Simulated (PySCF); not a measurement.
Core binding energy against partial charge

Species: C₅H₃O₃ (charge -1).
Numbering: `[O:1]=[C:2]([O-:3])[c:4]1[cH:5][cH:6][cH:7][o:8]1`

Cartesian coordinates in Å at the PBE0-D3(BJ)/def2-SVP level; atoms count from 1:
```
atom  x, y, z in Å
O1     2.540    1.257    0.053
C2     2.095    0.190   -0.410
O3     2.647   -0.730   -1.031
C4     0.594    0.013   -0.145
C5    -0.296    0.813    0.526
C6    -1.564    0.156    0.479
C7    -1.349   -0.999   -0.220
O8    -0.062   -1.090   -0.595
H9    -0.024    1.759    0.986
H10   -2.511    0.486    0.905
H11   -2.000   -1.821   -0.514
```

Binding energies: delta-SCF UKS SCAN, pcX-2 on the ionised atom, pcseg-1 elsewhere, spin-free X2C in PySCF 2.14.0. Charges: PBE0/pcSseg-1 ground-state density, for the ionised atom.

```csv
atom,environment,C 1s (eV),Mulliken (e),IAO (e),Hirshfeld (e),ESP (e)
C5,aromatic CH carbon,286.05,-0.147,-0.238,-0.119,-0.241
C6,aromatic CH carbon,286.67,-0.188,-0.246,-0.124,-0.315
C4,substituted aromatic carbon,286.93,+0.071,+0.102,+0.029,+0.111
C7,aromatic CH next to a ring oxygen,287.60,+0.116,-0.028,-0.033,-0.075
C2,carboxylate carbon,288.25,+0.472,+0.498,+0.086,+0.712
```

How well does each charge scheme correlate with the binding energies over these sites?

Mulliken: r = 0.92, slope 3.0 eV per e; IAO: r = 0.86, slope 2.4 eV per e; ESP: r = 0.82, slope 1.7 eV per e; Hirshfeld: r = 0.82, slope 7.6 eV per e. Mulliken charges have the highest r, on only 5 points.

The point-charge model writes a binding energy as kq + V + constant, with V the potential of the other atoms' charges at the site. What does it give with the ESP charges?

V = Σ 14.40 eV Å × q/r over all other atoms: -2.62 eV at C5, -1.75 eV at C6, -6.90 eV at C4, -4.60 eV at C7, -18.13 eV at C2. Fitting binding energy − V to q gives k = 17.8 eV per e and leaves an rms residual of 0.76 eV, against 0.43 eV for the fit on q alone. The model has no term for differences in relaxation between sites.

The species carries charge -1, so core ionisation leaves a neutral species. The basis sets have no added diffuse functions. Geometry: PBE0-D3(BJ)/def2-SVP; no solvent, vibrations or thermal averaging.

Timing: of two timed runs behind this (inputs of 11 atoms), the shorter took 13 s of wall time and the longer 53 s, on one thread (processor not recorded). Among them: PBE0/pcSseg-1 NMR shielding, 13 s.
